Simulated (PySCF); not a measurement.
Input of a response calculation (the driver script's job line, then coordinates in Å):

```
{"job": {"kind": "uv", "xc": "wB97X-D", "basis": "def2-SVPD", "nstates": 8, "ntriplets": 3}, "charge": 0, "multiplicity": 1}
C     -0.932101    -0.934444    -1.199091
C     -0.506786     0.034174    -0.089265
C     -1.271828     1.353287    -0.230718
C     -0.818304    -0.576973     1.276446
C      0.977176     0.328901    -0.255057
C      2.040038    -0.625433     0.204130
P      1.984923     0.944899     1.177483
H     -0.370421    -1.863468    -1.130254
H     -0.752949    -0.498509    -2.179668
H     -1.991592    -1.164754    -1.114732
H     -1.071851     1.813441    -1.196350
H     -0.962182     2.045207     0.550331
H     -2.343185     1.187251    -0.144595
H     -1.894559    -0.641375     1.419848
H     -0.406900    -1.579337     1.365478
H     -0.400942     0.044151     2.068989
H      1.185611     0.829681    -1.197583
H      1.725836    -1.511740     0.737710
H      2.889847    -0.796877    -0.442937
H      2.915019     1.622596     0.376798
```

Its output, with some lines taken out ([cut]):

```
coarse grid: 16200 points
cycle   1  E = -577.3498861329  dE =  9.205e-01  |g| = 2.761e-01  |ddm| = 9.594e+00
cycle   2  E = -577.3676077839  dE = -1.772e-02  |g| = 1.665e-01  |ddm| = 1.413e+00
cycle   3  E = -577.3745559964  dE = -6.948e-03  |g| = 3.178e-02  |ddm| = 6.336e-01
cycle   4  E = -577.3748470558  dE = -2.911e-04  |g| = 1.259e-02  |ddm| = 1.881e-01
cycle   5  E = -577.3748918414  dE = -4.479e-05  |g| = 3.495e-03  |ddm| = 3.987e-02
cycle   6  E = -577.3748956878  dE = -3.846e-06  |g| = 8.378e-04  |ddm| = 1.430e-02
final grid: 149016 points
cycle   7  E = -577.4562106212  dE = -1.205e-04  |g| = 3.688e-03  |ddm| = 4.069e-01
cycle   8  E = -577.4562144495  dE = -3.828e-06  |g| = 2.343e-03  |ddm| = 4.181e-02
cycle   9  E = -577.4562158303  dE = -1.381e-06  |g| = 4.814e-04  |ddm| = 1.035e-02
cycle  10  E = -577.4562159236  dE = -9.333e-08  |g| = 2.626e-04  |ddm| = 3.237e-03
cycle  11  E = -577.4562159431  dE = -1.955e-08  |g| = 4.347e-05  |ddm| = 8.379e-04
cycle  12  E = -577.4562159445  dE = -1.377e-09  |g| = 2.075e-05  |ddm| = 3.257e-04
cycle  13  E = -577.4562159447  dE = -2.076e-10  |g| = 5.543e-06  |ddm| = 1.210e-04
converged SCF energy = -577.4562159447

[cut]

Singlet excitations
state   eV       nm        f      main configurations
[cut]
  2   6.7908    182.6   0.02843   H->L+1 0.48, H-1->L 0.26, H->L+2 0.13
  3   6.9931    177.3   0.00920   H-1->L+1 0.61, H-1->L+2 0.19
  4   7.3796    168.0   0.12460   H-1->L 0.43, H->L+1 0.21, H->L+3 0.15
  5   7.8035    158.9   0.34190   H->L+3 0.60, H-1->L 0.14, H->L+5 0.09
  6   7.9936    155.1   0.01628   H-2->L 0.41, H-1->L+3 0.29, H-1->L+5 0.08
  7   8.1437    152.2   0.05157   H-1->L+3 0.40, H-2->L 0.26
[cut]

Triplet excitations (Tamm-Dancoff, eV): 5.4930 5.7240 6.0701
```

The calculation used PySCF, TDDFT wB97X-D/def2-SVPD, vertical, gas phase, core orbitals frozen in the response. Geometry: GFN2-xTB; no solvent, vibrations or thermal averaging.

Question: What stood in the cut lines?

Answer: 
```
Static polarisability (au): isotropic 95.016, principal 85.567 91.061 108.419
  1   6.5511    189.3   0.03634   H->L 0.83
  8   8.2066    151.1   0.01486   H->L+2 0.47, H->L+1 0.15
```

Question: How much of the mean polarisability do the listed states account for?

Answer: The sum over states Σ f/ΔE² (ΔE in hartree) gives 8.00 au, 8% of the total; the rest comes from higher roots of the same response equations.

Question: How many basis functions and electrons does this run hold?

Answer: 248 basis functions for 64 electrons in 32 doubly occupied orbitals.

Question: What is the total energy of state 7 at this geometry?

Answer: -577.45622 + 0.29928 = -577.15694 hartree.

Question: Write the structure that the coordinates describe.

Answer: `C1P[C@@H]1C(C)(C)C` (C6H13P), point group C1.

The SCF starts on a coarse grid; the energy jumps when the final grid takes over, and dE counts afresh there. H and L stand for HOMO and LUMO.

Hardware: Arm Neoverse N1, one thread, no GPU, on a shared host. Cost: 97 s of wall time.

The pairwise dispersion term of wB97X-D wasn't added to the energies; at a given geometry it leaves orbitals and properties as they are.
